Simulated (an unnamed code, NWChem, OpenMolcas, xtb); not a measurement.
Redistribution: C3H9Ga + CH4 → GaH(CH3)2 + C2H6

Gas-phase species: C3H9Ga `C[CH2][GaH][CH3]`, singlet; CH4 (methane) `C`, singlet; GaH(CH3)2, singlet; C2H6 (ethane) `CC`, singlet. The partners trade CH3 for H; both sit on C, so the bond types are kept.

Shapes, held fixed at every level: PBE0-D4/def2-TZVP. Flexible molecules stand in one conformer, not always the lowest. Programs: unnamed code, NWChem 7.3.0, OpenMolcas 26.06, xtb 6.7.1. A level may come from different programs for different species; with the same settings they agree closely. Electronic energies: no zero-point or thermal term.

```tsv
level	kind	ΔE (kJ/mol)	less CCSD(T)/def2-TZVPP
GFN1-xTB	semi-empirical	-12.3	-7.2
HF/def2-TZVPP	Hartree–Fock	-12.7	-7.6
SPW92/def2-TZVPP	LDA	-4.3	+0.8
PBE0/def2-SVP	global hybrid	-7.4	-2.3
BHLYP-D4/def2-TZVPP	global hybrid	-5.6	-0.5
CCSD(T)/def2-SVP	coupled cluster or CI	-5.0	+0.1
CCSD/def2-SVP	coupled cluster or CI	-6.1	-1.0
CCSD(T)/def2-TZVPP	coupled cluster or CI	-5.1	0.0
```

The highest level, CCSD(T)/def2-TZVPP, gives ΔE = -5.1 kJ/mol; the levels span -12.7 to -4.3. The column of differences is taken from that level and isn't an error. No measured value is set beside it here. Relativity is left out for Ga. Outer-core shells of Ga are correlated, in sets that cover them unevenly.
